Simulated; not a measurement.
`CC(Cl)=C(O)O` + `[NH2][Al]([F])[Cl]` → `C[NH][Al]([F])[Cl]` + `OC(O)=CCl`  (substitution at a C–C bond)

Gas-phase electronic energies from the program, PBE0-D4/def2-TZVP geometries. CBS: MP2 limit from def2 TZ/QZ plus the TZ coupled-cluster correction, frozen cores. DFT in def2-TZVPP. B3LYP here is the variant with VWN-RPA as its local correlation; programs differ in this. Each species was taken in one conformer, which may not be the lowest.

```
             species  B3LYP-D4 energy (Eh)
      `CC(Cl)=C(O)O`            -728.11303
`[NH2][Al]([F])[Cl]`            -858.76293
`C[NH][Al]([F])[Cl]`            -898.08126
         `OC(O)=CCl`            -688.78147
```

Task: Work out ΔE.

Result: ΔE = (-898.08126) + (-688.78147) − (-728.11303) − (-858.76293) = 0.01323 Eh = +0.36 eV. CCSD(T)/CBS gives +0.42 eV.

Largest T1 diagnostic among the species: 0.012.

At CCSD(T), def2-SVP lies −0.09 eV from the extrapolated value and def2-TZVPP −0.03 eV. Leaving LDA and LC-ωPBE aside and taking each functional with its dispersion term where it has one, the values, not all of them listed here, spread over 0.06 eV, from BLYP-D4 to B97M-V. LDA lies +0.05 eV from PBE without D4. In def2-TZVPP, CCSD(T) changes the Hartree–Fock value by +0.10 eV (the triples alone add +0.01 eV) and MP2 changes it by +0.14 eV.

Wall times of runs on species here (6 to 11 atoms): BLYP-D4/def2-TZVPP single point (4 runs), 1.4 to 2.5 s each; PBE0-D4/def2-TZVP vibrational analysis (4 runs), 56 s to 2.6 min each. They ran on 2 to 4 threads of Arm Neoverse V2 (where recorded). Some hosts were shared, so the times are rough. The program was a development build.
